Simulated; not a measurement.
Program: an electronic-structure code. Geometries: PBE0-D4/def2-TZVP. ΔE: electronic, gas phase. CCSD(T)/CBS is the MP2 limit (def2-TZVPP, def2-QZVPP) plus CCSD(T) − MP2 in def2-TZVPP, frozen cores. DFT in def2-TZVPP. B3LYP here is the variant with VWN-RPA as its local correlation; programs differ in this. One conformer a species, not always the lowest.

Consider the ligand exchange at a B–S bond: `BSBS` + `CCNC` → `BN(C)CC` + `SBS`.

Q: Is it downhill or uphill in electronic energy at CCSD(T)/CBS, and by how much? (Estimate.)

A: the program gave: Downhill: ΔE = -77.9 kJ/mol.

Q: What do these levels give: r2SCANh-D4, r2SCAN0-D4, PBE0, B3LYP, CCSD(T)/def2-SVP, CCSD/def2-TZVPP? (Estimate.)

A: Computed: r2SCANh-D4 -77.5, r2SCAN0-D4 -76.8, PBE0 -74.4, B3LYP -77.0, CCSD(T)/def2-SVP -88.8, CCSD/def2-TZVPP -78.4 kJ/mol.

Largest T1 diagnostic among the species: 0.015.

At CCSD(T), def2-SVP lies −10.9 kJ/mol from the extrapolated value and def2-TZVPP −1.8 kJ/mol. In def2-TZVPP, CCSD(T) changes the Hartree–Fock value by −14.4 kJ/mol (the triples alone add −1.2 kJ/mol) and MP2 changes it by −13.1 kJ/mol.

Wall-clock times of runs on species here (6 to 15 atoms): PBE0-D4/def2-TZVPP single point (4 runs), 2.2 to 10 s each; PBE0-D4/def2-TZVP vibrational analysis (4 runs), 46 s to 17 min each. They ran on 2 to 4 threads of Intel Xeon Platinum 8124M or Intel Xeon at 2.5 GHz (where recorded). Some hosts were shared, and the program was a development build.
